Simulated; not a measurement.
In4+, configuration [Kr] 4d9 (the NIST ground configuration).

All-electron calculation, scalar-relativistic Kohn-Sham, PBE, spin-polarised, spherical densities, point nucleus; open shells are filled with parallel spins first (spin-orbit coupling, left out, can overturn this in heavy ions). Program: a radial shooting solver on a logarithmic mesh with Libxc functionals.

Energy parts (eV):
| part | energy |
|---|---|
| total | -159938.377 |
| kinetic | 166712.796 |
| electron-nucleus | -384542.160 |
| Hartree | 62192.234 |
| exchange-correlation | -4301.247 |

Orbitals (lengths in bohr, moments of r in powers of bohr; r(max) is where P^2 peaks; r(90%) holds 90 % of the orbital's charge):
| orbital | occ. | eigenvalue (eV) | r(max) | r(90%) | <r^2> |
|---|---|---|---|---|---|
| 1s up | 1 | -27804.01 | 0.01922 | 0.0534 | 0.001195 |
| 1s down | 1 | -27804.01 | 0.01922 | 0.0534 | 0.001195 |
| 2s up | 1 | -4205.232 | 0.1086 | 0.199 | 0.01947 |
| 2s down | 1 | -4204.983 | 0.1086 | 0.199 | 0.01947 |
| 2p up | 3 | -3779.411 | 0.08692 | 0.183 | 0.01536 |
| 2p down | 3 | -3779.221 | 0.08692 | 0.183 | 0.01536 |
| 3s up | 1 | -837.8240 | 0.3155 | 0.513 | 0.1389 |
| 3s down | 1 | -837.7041 | 0.3155 | 0.513 | 0.1389 |
| 3p up | 3 | -698.4007 | 0.3088 | 0.522 | 0.1398 |
| 3p down | 3 | -698.2626 | 0.3088 | 0.522 | 0.1398 |
| 3d up | 5 | -482.0459 | 0.2582 | 0.512 | 0.1249 |
| 3d down | 5 | -481.8272 | 0.2582 | 0.511 | 0.1249 |
| 4s up | 1 | -168.2724 | 0.7688 | 1.22 | 0.8048 |
| 4s down | 1 | -167.3884 | 0.7684 | 1.22 | 0.8045 |
| 4p up | 3 | -126.4350 | 0.8139 | 1.34 | 0.9492 |
| 4p down | 3 | -125.5381 | 0.8136 | 1.34 | 0.9495 |
| 4d up | 5 | -65.5277 | 0.9183 | 1.70 | 1.439 |
| 4d down | 4 | -64.6680 | 0.9182 | 1.71 | 1.447 |

The highest occupied level is 4d down at -64.668 eV. Spin moment in Bohr magnetons: 1. For comparison, the ionisation energy in NIST's Atomic Spectra Database is 69 eV (semi-empirical). In exact Kohn-Sham theory the highest level is minus the ionisation energy, but local and semilocal functionals leave it too shallow, through self-interaction and a potential that decays too fast; potentials with the right tail come closer. The density falls to 0.001 e/bohr^3 at r = 2.81 bohr.

Time and hardware: the run behind this took 0.18 s of wall time on one thread (processor not recorded).
